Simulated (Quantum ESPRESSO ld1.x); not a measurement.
Md61+, configuration [Kr] 4d4. All-electron calculation, Dirac Kohn-Sham, relativistic LDA (MacDonald-Vosko exchange, VWN5 correlation), spin-unpolarised, spherical densities, point nucleus; open shells fill j = l - 1/2 first. Program: ld1.x of Quantum ESPRESSO 7.5.

Normalised radial functions P(r) = r R(r) (large component), r in bohr:

r	3d3/2	4d3/2
0.0007966	0.0003	0.0002
0.001013	0.0005	0.0003
0.001287	0.0008	0.0006
0.001624	0.0014	0.0009
0.002064	0.0023	0.0015
0.002624	0.0038	0.0026
0.003309	0.0064	0.0044
0.004207	0.0111	0.0075
0.005348	0.0192	0.0129
0.006798	0.0333	0.0225
0.008573	0.0567	0.0383
0.0109	0.0982	0.0661
0.01385	0.1684	0.1131
0.01747	0.2794	0.1869
0.02221	0.4612	0.3065
0.02824	0.7370	0.4844
0.03561	1.1132	0.7191
0.04527	1.6146	1.0117
0.05755	2.1810	1.2940
0.07258	2.6782	1.4387
0.09226	2.9660	1.2826
0.1173	2.8571	0.6676
0.1479	2.3370	-0.3360
0.188	1.5350	-1.4724
0.239	0.7695	-2.1647
0.3015	0.2860	-2.0604
0.3832	0.0675	-1.3326
0.4872	0.0093	-0.5604
0.6144	0.0007	-0.1489
0.781	0.0000	-0.0203

3d3/2: eigenvalue -8259.3 eV, 0 radial nodes, <r> = 0.118 bohr, 90 % of the charge inside 0.182 bohr. 4d3/2: eigenvalue -4067.2 eV, 1 radial node at r = 0.138 bohr, <r> = 0.265 bohr, 90 % of the charge inside 0.387 bohr.

The calculation behind this took 0.77 s of wall time on one thread of Intel Xeon at 2.6 GHz. The host was shared, so the time is rough.
